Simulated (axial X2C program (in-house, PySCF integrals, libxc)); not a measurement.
# Levels of RgN⁻ by electron attachment to RgN (EOM-EA-CCSD)

Computed with an in-house all-electron X2C program for linear molecules (integrals from PySCF): two-component X2C with atomic mean-field Coulomb and Gaunt terms, Gaussian nuclei, basis Rg dyall-acv3z, N dyall-av3z with contracted cores.

R = 1.721 Å (near the PBE0 minimum at charge 0 of the determinant lowest at the starting distance; the state shown can have its own minimum elsewhere).

Hartree–Fock spinors of RgN (one of each Kramers pair; a window near the gap, which can cut inner shells):

```tsv
ω	occupied	ε (eV)	character
3/2	yes	-15.89	91% Rg d, 5% N p
1/2	yes	-14.97	54% N p, 31% Rg d, 7% N s
3/2	yes	-13.14	77% Rg d, 18% N p, 2% N d
1/2	yes	-12.95	42% Rg s, 27% Rg d, 23% N p
5/2	yes	-12.24	97% Rg d
1/2	yes	-10.48	39% N p, 22% Rg d, 22% Rg p
3/2	no	0.18	71% Rg p, 20% N p, 6% Rg d
1/2	no	0.25	77% Rg p, 10% Rg s, 7% Rg d
1/2	no	0.32	98% Rg p
1/2	no	0.50	55% Rg p, 20% Rg s, 14% Rg d
3/2	no	0.52	68% Rg p, 22% N p, 8% Rg d
1/2	no	1.29	47% Rg s, 28% Rg p, 10% Rg d
```

Levels of RgN⁻ obtained by attaching an electron to RgN:

```json
{"Ω": "3/2", "binding energy (eV)": "0.966", "above lowest (cm⁻¹)": "0", "attached spinor": "51% N pπ, 21% Rg pπ, 18% Rg dπ", "one-particle weight": "0.92"}
{"Ω": "1/2", "binding energy (eV)": "0.233", "above lowest (cm⁻¹)": "5916", "attached spinor": "35% Rg pσ, 19% Rg dσ, 19% Rg sσ", "one-particle weight": "0.96"}
{"Ω": "1/2", "binding energy (eV)": "-0.301", "above lowest (cm⁻¹)": "10221", "attached spinor": "97% Rg pπ", "one-particle weight": "1.00"}
{"Ω": "3/2", "binding energy (eV)": "-0.329", "above lowest (cm⁻¹)": "10450", "attached spinor": "98% Rg pπ", "one-particle weight": "1.00"}
{"Ω": "1/2", "binding energy (eV)": "-0.337", "above lowest (cm⁻¹)": "10516", "attached spinor": "97% Rg pσ", "one-particle weight": "1.00"}
{"Ω": "1/2", "binding energy (eV)": "-1.071", "above lowest (cm⁻¹)": "16431", "attached spinor": "54% Rg sσ, 23% Rg pπ", "one-particle weight": "0.98"}
{"Ω": "1/2", "binding energy (eV)": "-1.319", "above lowest (cm⁻¹)": "18433", "attached spinor": "52% Rg pπ, 21% Rg sσ, 7% N pπ", "one-particle weight": "0.99"}
```

Negative binding energies belong to unbound states, resonances or levels that the basis set holds; within some tenths of an eV of zero the sign is not settled.

This point took 33 s on 1 thread of Arm Neoverse V1 (shared host).

Reference electrons by ω block (each with its −ω partner): 1/2: 32, 3/2: 17, 5/2: 8, 7/2: 2. 16 electrons of RgN correlated (inner shells frozen), 92 natural virtual spinors (a truncated set); levels can be off by some tenths of an eV. Roots sought by Ω: (1/2: 5, 3/2: 4, 5/2: 2, 7/2: 1); rows need 60 % one-particle weight and stop where some Ω has no more roots. Missing are any skipped roots, higher Ω and states of a further excitation; these come out far too high here and may in truth be low or lowest. T1 of the reference 0.038 (Lee–Taylor). Number of frozen shells: Rg 6 s, 5 p, 3 d, 2 f; N 1 s. Large amplitudes in the reference (orbital relaxation or multireference character) lower the reliability.
